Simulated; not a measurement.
A run on CH₃BrO₂Zn, SMILES `OC[O][Zn][Br]` with other settings.

```yaml
crystal:
  periodic: [false, false, false]
  atoms:
    - {symbol: O, position_ang: [0.064116, 0.661350, 0.725791]}
    - {symbol: C, position_ang: [0.615386, -0.677006, 0.526518]}
    - {symbol: O, position_ang: [0.396078, -0.990870, -0.773302]}
    - {symbol: Zn, position_ang: [-0.585171, 0.429335, -1.395785]}
    - {symbol: Br, position_ang: [-1.821755, 1.847236, -2.603266]}
    - {symbol: H, position_ang: [-0.464338, 0.713309, 1.527729]}
    - {symbol: H, position_ang: [1.685438, -0.622264, 0.766307]}
    - {symbol: H, position_ang: [0.110245, -1.361091, 1.226008]}
basis:
  gaussian: {orbitals: aug-cc-pVDZ, fitting: {mean_field: cc-pVTZ-jkfit}}
hamiltonian: {xc: {name: LC-wPBE}}
accuracy: high
output: {forces: true}
```

```sh
$ dft run in.yaml --threads 4 --pin off --events-out ev --progress --plain --max-ram 10444MiB
```

Shortened log:

```
Functional definition: LC-wPBE
Error: <dir> the basis set cc-pVTZ-JKFIT has no functions for Zn
```
